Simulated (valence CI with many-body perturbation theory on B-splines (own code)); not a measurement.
**No89+: electric-dipole lines**

Calculated by valence CI with perturbative core correlation (CI+MBPT): three valence electrons over a frozen Dirac-Fock core [Ne], a basis of 11 s, 11 p, 10 d, 8 f, 5 g, 2 h functions for each j, with the one-electron correlation potential Σ1 (screened to all orders), the two-electron term Σ2, the three-electron term Σ3, Breit, model QED; selected single and double excitations, second order for the rest, scaled by the run's own slope (own B-spline code, finite nucleus).

No measured spectrum was set against this ion. As an estimate, large intervals hold to a few tenths of a per cent, small ones and those within an open d or f shell to about a per cent.

Lines 51 to 100 of 560 in falling wavelength, among levels below 64519 × 10³ cm⁻¹, chosen from the strongest by gf and those to the six lowest levels. Wavelengths and rates use the calculated energies. Electric multipoles are in the length gauge with retardation, E1 and E2 with the static RPA response of the core. Weak lines are less certain than strong ones. Lines between different terms over intervals too small for the method are left out, as are lines whose strength nearly cancels. The highest levels of a list are the least certain.

Levels are named by their leading jj configuration (3d3/2^4 stands for four electrons in 3d with j = 3/2), which in mixed levels can hold well under half, so a name can repeat and another be missing. Letters in brackets count levels of one name in rising energy.

| λ vac (Å) | Upper | Lower | A (s⁻¹) | log gf | Branch % |
| --- | --- | --- | --- | --- | --- |
| 18.68 | (3s 3d5/2^2) J=3/2 | (3s 3p3/2 3d5/2) J=5/2 [b] | 4.90e+11 | -0.99 | 9.9 |
| 18.67 | (3s 3d3/2 3d5/2) J=3/2 [b] | (3s 3p3/2 3d3/2) J=1/2 [b] | 5.78e+11 | -0.92 | 0.7 |
| 18.65 | (3s 3d3/2 3d5/2) J=7/2 [b] | (3s 3p3/2 3d3/2) J=5/2 [c] | 1.34e+12 | -0.25 | 2.1 |
| 18.63 | (3s 3d3/2 3d5/2) J=5/2 [b] | (3s 3p3/2 3d3/2) J=5/2 [c] | 5.07e+11 | -0.80 | 0.7 |
| 18.63 | (3p1/2 3d3/2 3d5/2) J=5/2 [b] | (3p1/2 3p3/2 3d3/2) J=3/2 [b] | 5.50e+11 | -0.77 | 1.1 |
| 18.61 | (3s 3d5/2^2) J=3/2 | (3s 3p3/2 3d5/2) J=3/2 [b] | 8.01e+11 | -0.78 | 16.2 |
| 18.61 | (3p1/2 3d3/2 3d5/2) J=7/2 [a] | (3p1/2 3p3/2 3d3/2) J=7/2 | 2.90e+11 | -0.92 | 16.7 |
| 18.58 | (3d3/2 3d5/2^2) J=5/2 [a] | (3p3/2 3d3/2 3d5/2) J=3/2 [b] | 1.56e+12 | -0.31 | 3.8 |
| 18.56 | (3p1/2 3d5/2^2) J=7/2 | (3p1/2 3p3/2 3d5/2) J=5/2 [b] | 1.69e+12 | -0.16 | 53.6 |
| 18.55 | (3p3/2 3d5/2^2) J=7/2 [b] | (3p3/2^2 3d5/2) J=5/2 [b] | 3.15e+12 | 0.11 | 6.3 |
| 18.50 | (3d3/2 3d5/2^2) J=5/2 [b] | (3p3/2 3d3/2 3d5/2) J=3/2 [c] | 8.92e+11 | -0.56 | 2.4 |
| 18.49 | (3p1/2 3d5/2^2) J=5/2 | (3p1/2 3p3/2 3d5/2) J=3/2 [b] | 4.90e+11 | -0.82 | 15.3 |
| 18.47 | (3p3/2 3d3/2 3d5/2) J=7/2 [b] | (3p3/2^2 3d3/2) J=7/2 | 8.24e+11 | -0.47 | 1.0 |
| 18.42 | (3s 3p1/2 3d5/2) J=3/2 | (3s 3p1/2 3p3/2) J=1/2 | 1.19e+12 | -0.62 | 37.6 |
| 18.42 | (3d3/2^2 3d5/2) J=5/2 [a] | (3p3/2 3d3/2^2) J=5/2 | 5.16e+11 | -0.80 | 0.7 |
| 18.40 | (3d3/2 3d5/2^2) J=5/2 [a] | (3p3/2 3d3/2 3d5/2) J=5/2 [c] | 4.15e+11 | -0.90 | 1.0 |
| 18.38 | (3p1/2 3d5/2^2) J=3/2 | (3p1/2 3p3/2 3d5/2) J=1/2 | 5.10e+11 | -0.99 | 14.8 |
| 18.37 | (3s 3p1/2 3d5/2) J=5/2 [a] | (3s 3p1/2 3p3/2) J=5/2 | 4.64e+10 | -1.85 | 2.9 |
| 18.37 | (3p3/2 3d3/2 3d5/2) J=5/2 [a] | (3p3/2^2 3d3/2) J=3/2 [a] | 3.31e+11 | -1.00 | 0.4 |
| 18.35 | (3p3/2 3d3/2 3d5/2) J=3/2 [a] | (3p3/2^2 3d3/2) J=3/2 [a] | 5.53e+11 | -0.95 | 0.7 |
| 18.34 | (3p3/2 3d3/2 3d5/2) J=5/2 [b] | (3p3/2^2 3d3/2) J=3/2 [a] | 6.28e+11 | -0.72 | 0.8 |
| 18.32 | (3s 3d3/2 3d5/2) J=1/2 | (3s 3p3/2 3d3/2) J=1/2 [b] | 1.36e+12 | -0.86 | 1.7 |
| 18.31 | (3p1/2 3p3/2 3d5/2) J=3/2 [a] | (3p1/2 3p3/2^2) J=3/2 | 6.73e+11 | -0.87 | 2.4 |
| 18.31 | (3d3/2 3d5/2^2) J=7/2 [a] | (3p3/2 3d3/2 3d5/2) J=5/2 [b] | 2.85e+11 | -0.94 | 0.7 |
| 18.28 | (3d3/2 3d5/2^2) J=7/2 [a] | (3p3/2 3d3/2 3d5/2) J=5/2 [a] | 4.16e+11 | -0.78 | 1.1 |
| 18.26 | (3p3/2 3d3/2 3d5/2) J=3/2 [c] | (3p3/2^2 3d3/2) J=3/2 [b] | 1.12e+12 | -0.65 | 1.3 |
| 18.25 | (3p3/2 3d5/2^2) J=5/2 [b] | (3p3/2^2 3d5/2) J=3/2 | 9.94e+11 | -0.53 | 1.9 |
| 18.20 | (3d3/2^2 3d5/2) J=3/2 | (3p3/2 3d3/2^2) J=1/2 | 5.22e+11 | -0.98 | 0.7 |
| 18.20 | (3s 3d5/2^2) J=9/2 | (3s 3p3/2 3d5/2) J=7/2 [a] | 1.76e+12 | -0.06 | 50.9 |
| 18.19 | (3s 3d3/2 3d5/2) J=5/2 [b] | (3s 3p3/2 3d3/2) J=3/2 [b] | 8.32e+11 | -0.61 | 1.1 |
| 18.19 | (3d3/2 3d5/2^2) J=7/2 [b] | (3p3/2 3d3/2 3d5/2) J=9/2 [b] | 3.65e+11 | -0.84 | 1.0 |
| 18.19 | (3p3/2 3d5/2^2) J=5/2 [a] | (3p3/2^2 3d5/2) J=7/2 | 6.53e+11 | -0.71 | 1.4 |
| 18.14 | (3d3/2^2 3d5/2) J=5/2 [a] | (3p3/2 3d3/2^2) J=3/2 [a] | 8.90e+11 | -0.58 | 1.2 |
| 18.13 | (3p1/2 3d3/2 3d5/2) J=5/2 [a] | (3p1/2 3p3/2 3d3/2) J=3/2 [a] | 7.91e+11 | -0.63 | 23.6 |
| 18.13 | (3d3/2^2 3d5/2) J=9/2 | (3p3/2 3d3/2^2) J=7/2 | 1.54e+12 | -0.12 | 2.2 |
| 18.13 | (3p3/2 3d5/2^2) J=7/2 [a] | (3p3/2^2 3d5/2) J=9/2 | 3.79e+11 | -0.83 | 0.8 |
| 18.12 | (3s 3d5/2^2) J=3/2 | (3s 3p3/2 3d5/2) J=1/2 | 8.13e+11 | -0.80 | 16.4 |
| 18.11 | (3p3/2 3d5/2^2) J=7/2 [a] | (3p3/2^2 3d5/2) J=7/2 | 4.71e+11 | -0.73 | 1.0 |
| 18.11 | (3p1/2 3p3/2 3d5/2) J=1/2 | (3p1/2 3p3/2^2) J=1/2 | 1.27e+12 | -0.90 | 13.8 |
| 18.10 | (3s 3p3/2 3d5/2) J=1/2 | (3s 3p3/2^2) J=1/2 | 1.74e+12 | -0.77 | 48.2 |
| 18.08 | (3s 3d5/2^2) J=7/2 | (3s 3p3/2 3d5/2) J=7/2 [b] | 8.46e+11 | -0.48 | 18.6 |
| 18.07 | (3p3/2 3d3/2 3d5/2) J=5/2 [d] | (3p3/2^2 3d3/2) J=3/2 [b] | 1.63e+12 | -0.32 | 1.9 |
| 18.04 | (3d3/2 3d5/2^2) J=7/2 [b] | (3p3/2 3d3/2 3d5/2) J=5/2 [c] | 4.23e+11 | -0.78 | 1.1 |
| 18.04 | (3p1/2 3d3/2 3d5/2) J=9/2 | (3p1/2 3p3/2 3d3/2) J=7/2 | 1.34e+12 | -0.18 | 88.7 |
| 18.03 | (3d3/2^2 3d5/2) J=7/2 | (3p3/2 3d3/2^2) J=5/2 | 1.21e+12 | -0.33 | 1.7 |
| 18.03 | (3d3/2^2 3d5/2) J=7/2 | (3p3/2 3d3/2^2) J=7/2 | 3.74e+11 | -0.84 | 0.5 |
| 18.01 | (3p1/2 3d5/2^2) J=9/2 | (3p1/2 3p3/2 3d5/2) J=7/2 [b] | 9.49e+11 | -0.34 | 35.1 |
| 18.01 | (3p3/2 3d5/2^2) J=9/2 | (3p3/2^2 3d5/2) J=9/2 | 1.65e+12 | -0.10 | 3.5 |
| 18.00 | (3p1/2 3d3/2 3d5/2) J=3/2 [a] | (3p1/2 3p3/2 3d3/2) J=1/2 [a] | 5.21e+11 | -0.99 | 21.9 |
| 17.99 | (3p3/2 3d5/2^2) J=9/2 | (3p3/2^2 3d5/2) J=7/2 | 1.00e+12 | -0.31 | 2.1 |

The run behind this took 52 s of wall time on one thread of Intel Xeon Platinum 8559C (Emerald Rapids). The host was shared with other jobs.
